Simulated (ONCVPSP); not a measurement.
## LDA (Perdew-Zunger) ONCV dataset for Ac (Z = 89), scalar-relativistic all-electron reference.

The input file (ONCVPSP 4.0.1):

```
# ATOM AND REFERENCE CONFIGURATION
# atsym  z   nc   nv     iexc    psfile
  Ac 89.00   13    4        3      upf
#
#   n    l    f
    1    0    2.00
    2    0    2.00
    2    1    6.00
    3    0    2.00
    3    1    6.00
    3    2   10.00
    4    0    2.00
    4    1    6.00
    4    2   10.00
    4    3   14.00
    5    0    2.00
    5    1    6.00
    5    2   10.00
    6    0    2.00
    6    1    6.00
    6    2    1.00
    7    0    2.00
#
# PSEUDOPOTENTIAL AND OPTIMIZATION
# lmax
    3
#
#   l,   rc,      ep,       ncon, nbas, qcut
    0    2.30    0.00    4    8    4.20
    1    2.80    0.00    3    7    3.90
    2    3.15    0.00    4    9    3.10
    3    2.95    0.21    4    7    4.30
#
# LOCAL POTENTIAL
# lloc, lpopt,  rc(5),   dvloc0
    4    5    1.90    0.00
#
# VANDERBILT-KLEINMAN-BYLANDER PROJECTORs
# l, nproj, debl
    0    2    2.70
    1    2    0.50
    2    2    0.90
    3    1    2.00
#
# MODEL CORE CHARGE
# icmod, fcfact, rcfact
    1    0.20    0.00
#
# LOG DERIVATIVE ANALYSIS
# epsh1, epsh2, depsh
   -3.00    5.00    0.02
#
# OUTPUT GRID
# rlmax, drl
    6.00    0.01
#
# TEST CONFIGURATIONS
# ncnf
    4
# nvcnf
#   n    l    f
    4
    6    0    2.00
    6    1    6.00
    6    2    1.00
    7    0    1.00
#
    4
    6    0    2.00
    6    1    6.00
    6    2    1.00
    7    0    0.00
#
    4
    6    0    2.00
    6    1    6.00
    6    2    0.00
    7    0    0.00
#
    4
    6    0    2.00
    6    1    6.00
    6    2    2.00
    7    0    0.00
#
```

Command:

```bash
oncvpsp.x < Ac.dat > Ac.out
```

Output (shortened: citation, most of the input echo, consistency checks and plot data are left out):

```
ONCVPSP  (Optimized Norm-Conservinng Vanderbilt PSeudopotential)
scalar-relativistic version 4.0.1

#   n    l    f        energy (Ha)
    1    0    2.00    -3.9337959E+03
    2    0    2.00    -7.2625364E+02
    2    1    6.00    -6.0982143E+02
    3    0    2.00    -1.8109104E+02
    3    1    6.00    -1.4850462E+02
    3    2   10.00    -1.1881610E+02
    4    0    2.00    -4.4963732E+01
    4    1    6.00    -3.4308628E+01
    4    2   10.00    -2.3115139E+01
    4    3   14.00    -1.1063696E+01
    5    0    2.00    -9.6602396E+00
    5    1    6.00    -6.4348351E+00
    5    2   10.00    -2.9463488E+00
    6    0    2.00    -1.5002018E+00
    6    1    6.00    -7.4411675E-01
    6    2    1.00    -8.7384249E-02
    7    0    2.00    -1.5031720E-01

Reference configufation results
  iterations    24
  all-electron total energy (Ha)   -2.56908241D+04

Begin loop to  construct optimized pseudo wave functions
and semi-local pseudopoentials for all angular momenta

Calculating optimized projector #   1

 for l=   0

    Fraction of norm inside rc  0.910225
    Optimizing pswf for qcut=   4.20 a_B^-1,  ecut=   8.84 Ha
    Residual kinetic energy error=  2.85D-04 Ha

    Energy error per electron        Cutoff
         Ha          eV             Ha
         0.01000     0.27211        5.82
         0.00100     0.02721        7.75
         0.00010     0.00272       18.84
         0.00001     0.00027       33.85

Calculating optimized projector #   2

 for l=   0

    Fraction of norm inside rc  0.058194
    Optimizing pswf for qcut=   4.20 a_B^-1,  ecut=   8.84 Ha
    Residual kinetic energy error=  1.73D-04 Ha

    Energy error per electron        Cutoff
         Ha          eV             Ha
         0.01000     0.27211        4.64
         0.00100     0.02721        7.27
         0.00010     0.00272        9.81
         0.00001     0.00027       25.85

WARNING wellstate: negative energy specified for n= 7 l=  1
WARNING scattering state with energy  0.25000000
WARNING will be used for the first projector

   Wellstate for l =  1  n =  7
     eigenvalue =   0.2500
     asymptotic potential =   0.7500
     half-point radius =  4.4785

Calculating optimized projector #   1

 for l=   1

    Fraction of norm inside rc  0.891432
    Optimizing pswf for qcut=   3.90 a_B^-1,  ecut=   7.60 Ha
    Residual kinetic energy error=  6.49D-06 Ha

    Energy error per electron        Cutoff
         Ha          eV             Ha
         0.01000     0.27211        2.99
         0.00100     0.02721        3.84
         0.00010     0.00272        4.83
         0.00001     0.00027        6.99

Calculating optimized projector #   2

 for l=   1

    Fraction of norm inside rc  0.180715
    Optimizing pswf for qcut=   3.90 a_B^-1,  ecut=   7.60 Ha
    Residual kinetic energy error=  5.09D-05 Ha

    Energy error per electron        Cutoff
         Ha          eV             Ha
         0.01000     0.27211        2.86
         0.00100     0.02721        3.77
         0.00010     0.00272        6.28
         0.00001     0.00027       19.71

   Wellstate for l =  2  n =  8
     eigenvalue =   0.8126
     asymptotic potential =   1.3126
     half-point radius =  7.1838

Calculating optimized projector #   1

 for l=   2

    Fraction of norm inside rc  0.470556
    Optimizing pswf for qcut=   3.09 a_B^-1,  ecut=   4.79 Ha
    Residual kinetic energy error=  5.77D-05 Ha

    Energy error per electron        Cutoff
         Ha          eV             Ha
         0.01000     0.27211        2.58
         0.00100     0.02721        3.64
         0.00010     0.00272        4.71
         0.00001     0.00027        7.63

Calculating optimized projector #   2

 for l=   2

    Fraction of norm inside rc  0.144152
    Optimizing pswf for qcut=   3.09 a_B^-1,  ecut=   4.79 Ha
    Residual kinetic energy error=  3.17D-04 Ha

    Energy error per electron        Cutoff
         Ha          eV             Ha
         0.01000     0.27211        3.23
         0.00100     0.02721        4.30
         0.00010     0.00272        5.71
         0.00001     0.00027       10.05

WARNING wellstate: localized bound state found for n= 5 l= 3
WARNING this state with energy -0.00425863
WARNING will be used for the first projector

Calculating optimized projector #   1

 for l=   3

    Fraction of norm inside rc  0.800274
    Optimizing pswf for qcut=   4.30 a_B^-1,  ecut=   9.23 Ha
    Residual kinetic energy error=  6.45D-03 Ha

    Energy error per electron        Cutoff
         Ha          eV             Ha
         0.01000     0.27211        9.05
         0.00100     0.02721       20.33
         0.00010     0.00272       29.36

Construct Vanderbilt / Kleinmman-Bylander projectors

B matrix Hermiticity error, ll=   0
   1   2    1.1572E-04

  Orthonormal projector coefficients  6.1217E+00  1.0359E+00

B matrix Hermiticity error, ll=   1
   1   2    1.0007E-04

  Orthonormal projector coefficients  3.5397E+00  4.9687E-01

B matrix Hermiticity error, ll=   2
   1   2   -4.1242E-05

  Orthonormal projector coefficients  2.6187E+00  2.8932E-01

Model core correction analysis
  based on d2Exc/dn_idn_j

d2excae - all-electron derivatives

   -2.097132D-02   -1.731118D-02   -5.035743D-03   -1.728683D-03
   -1.731131D-02   -1.842607D-02   -8.186594D-03   -2.608827D-03
   -5.035577D-03   -8.186496D-03   -6.717485D-03   -3.019071D-03
   -1.728654D-03   -2.608813D-03   -3.019228D-03   -1.895950D-03

d2excps - pseudofunction derivatives with no core correction

   -3.457148D-02   -2.539781D-02   -6.604139D-03   -3.057903D-03
   -2.539890D-02   -2.273193D-02   -9.110633D-03   -3.373593D-03
   -6.604381D-03   -9.110776D-03   -7.047718D-03   -3.124192D-03
   -3.058231D-03   -3.373668D-03   -3.124352D-03   -2.044803D-03

rms 2nd derivative error    4.648888E-03

Polynomial model core charge

d2excps - pseudofunction derivatives with core correction

   -2.105090D-02   -1.769648D-02   -5.643520D-03   -1.799839D-03
   -1.769665D-02   -1.793599D-02   -8.380846D-03   -2.717620D-03
   -5.644312D-03   -8.381461D-03   -6.869445D-03   -3.054584D-03
   -1.799828D-03   -2.717624D-03   -3.054712D-03   -1.908738D-03

rms 2nd derivative error    2.977772E-04

Pseudoatom total energy  -30.307738

Diagnostic tests using Vanderbilt-Kleinman-Bylander pseudopotentials
  1 or more projectors used as specified by nproj input data

   l    rcore       rmatch      e in        delta e   norm test  slope test

   0   2.3110872   2.3812568  -1.5002018  -0.0000000   1.0001150   1.0001144
   0   2.3110872   2.3812568  -0.1503172   0.0000018   1.0000330   1.0000291

   1   2.8154622   2.9009457  -0.7441168   0.0000106   1.0000966   1.0001116
   1   2.8154622   2.9009457   0.2500000   0.0000288   1.0001347   1.0001347

   2   3.1543605   3.2501338  -0.0873842   0.0000002   1.0000235   1.0000258
   2   3.1543605   3.2501338   0.8126158   0.0000034   1.0001484   1.0001484

   3   2.9534767   3.0431506  -0.0042586  -0.0000009   1.0000579   1.0000542

 Testing for bound ghosts
   n   l    E NL Schr. Eq   E Basis Diag.   E Cutoff

   1   0       -1.500202       -1.500201     49.45
   2   0       -0.150315       -0.123115     49.45

   2   1       -0.744106       -0.744115     28.24

   3   2       -0.087384       -0.085859     44.47

   4   3       -0.004259       -0.003026     24.78

 Testing for highly-localized positive-energy ghosts
       l    <radius>/rc     E Basis Diag.   E Cutoff

       0        0.364696        1.908897     49.45  WARNING - GHOST(+)

Test configuration 0

   n   l     f        eae           eps        diff
   1   0  2.0000-3933.79586129
   2   0  2.0000 -726.25364022
   2   1  6.0000 -609.82143091
   3   0  2.0000 -181.09104495
   3   1  6.0000 -148.50462126
   3   2 10.0000 -118.81609586
   4   0  2.0000  -44.96373225
   4   1  6.0000  -34.30862760
   4   2 10.0000  -23.11513889
   4   3 14.0000  -11.06369570
   5   0  2.0000   -9.66023960
   5   1  6.0000   -6.43483514
   5   2 10.0000   -2.94634877
   6   0  2.0000   -1.50020180   -1.50020185   -4.36D-08
   6   1  6.0000   -0.74411675   -0.74410610    1.06D-05
   6   2  1.0000   -0.08738425   -0.08738408    1.67D-07
   7   0  2.0000   -0.15031720   -0.15031540    1.80D-06

    Total energies and differences
      AE_ref= -2.56908241D+04  AE_tst= -2.56908241D+04  dif=  0.00D+00
      PS_ref= -3.03077375D+01  PS_tst= -3.03077375D+01  dif= -7.46D-14
      PSP excitation error=  7.46D-14

Test configuration 1

   n   l     f        eae           eps        diff
   1   0  2.0000-3934.01340536
   2   0  2.0000 -726.47065452
   2   1  6.0000 -610.03844214
   3   0  2.0000 -181.30808469
   3   1  6.0000 -148.72165845
   3   2 10.0000 -119.03310149
   4   0  2.0000  -45.18073622
   4   1  6.0000  -34.52561604
   4   2 10.0000  -23.33210607
   4   3 14.0000  -11.28066028
   5   0  2.0000   -9.87689402
   5   1  6.0000   -6.65136470
   5   2 10.0000   -3.16258744
   6   0  2.0000   -1.71513772   -1.71564221   -5.04D-04
   6   1  6.0000   -0.95738557   -0.95752547   -1.40D-04
   6   2  1.0000   -0.28091152   -0.28081480    9.67D-05
   7   0  1.0000   -0.32810337   -0.32816167   -5.83D-05

    Total energies and differences
      AE_ref= -2.56908241D+04  AE_tst= -2.56905867D+04  dif=  2.37D-01
      PS_ref= -3.03077375D+01  PS_tst= -3.00702959D+01  dif=  2.37D-01
      PSP excitation error= -8.95D-05

Test configuration 2

   n   l     f        eae           eps        diff
   1   0  2.0000-3934.26608567
   2   0  2.0000 -726.72260795
   2   1  6.0000 -610.29038618
   3   0  2.0000 -181.56001316
   3   1  6.0000 -148.97358037
   3   2 10.0000 -119.28499200
   4   0  2.0000  -45.43253377
   4   1  6.0000  -34.77737952
   4   2 10.0000  -23.58383254
   4   3 14.0000  -11.53237792
   5   0  2.0000  -10.12796390
   5   1  6.0000   -6.90218128
   5   2 10.0000   -3.41285140
   6   0  2.0000   -1.96264078   -1.96386341   -1.22D-03
   6   1  6.0000   -1.20124443   -1.20163706   -3.93D-04
   6   2  1.0000   -0.49836889   -0.49811904    2.50D-04

    Total energies and differences
      AE_ref= -2.56908241D+04  AE_tst= -2.56901631D+04  dif=  6.61D-01
      PS_ref= -3.03077375D+01  PS_tst= -2.96464627D+01  dif=  6.61D-01
      PSP excitation error= -3.18D-04

Test configuration 3

psatom: WARNING lschvkbb convergence error n,l,iter=   3   2   5
ea(ii),et,emin,emax -1.033973E-01 -1.137371E-01 -1.137371E-01 -1.137371E-01
run_config: WARNING for fully non-local PS atom, stg. 1
 WARNING no output for configuration 4

Test configuration 4

   n   l     f        eae           eps        diff
   1   0  2.0000-3933.97090668
   2   0  2.0000 -726.42621919
   2   1  6.0000 -609.99404695
   3   0  2.0000 -181.26397837
   3   1  6.0000 -148.67756249
   3   2 10.0000 -118.98883109
   4   0  2.0000  -45.13690583
   4   1  6.0000  -34.48179952
   4   2 10.0000  -23.28825637
   4   3 14.0000  -11.23682783
   5   0  2.0000   -9.83318219
   5   1  6.0000   -6.60768608
   5   2 10.0000   -3.11880160
   6   0  2.0000   -1.67243282   -1.67514769   -2.71D-03
   6   1  6.0000   -0.91844740   -0.91941756   -9.70D-04
   6   2  2.0000   -0.25483563   -0.25465482    1.81D-04

    Total energies and differences
      AE_ref= -2.56908241D+04  AE_tst= -2.56905364D+04  dif=  2.88D-01
      PS_ref= -3.03077375D+01  PS_tst= -3.00195023D+01  dif=  2.88D-01
      PSP excitation error= -5.61D-04
```

The run took about 5.7 s on one core of a shared server CPU.
